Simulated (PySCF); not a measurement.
Computed with B3LYP-D3(BJ)/def2-TZVP // TPSS-D3(BJ)/def2-SVP run with PySCF. All species are isolated molecules in the gas phase. One relaxed conformer stands for a flexible species; it need not be the lowest. B3LYP has the VWN-RPA correlation part, as in Gaussian. 

Reference species: [Cu(CO)(CH3)] (neutral, multiplicity 1).

| Property | Result |
|---|---|
| HOMO–LUMO gap | 3.94 eV |
| coordination number | 2 |

Changed species: [Cu(H2O)(OH)] (L = H2O, X = OH; the reference has L = CO, X = CH3).

Give the shifts of the HOMO–LUMO gap and coordination number.

the HOMO–LUMO gap goes up by 0.28 eV, to 4.22 eV; the coordination number hardly moves.
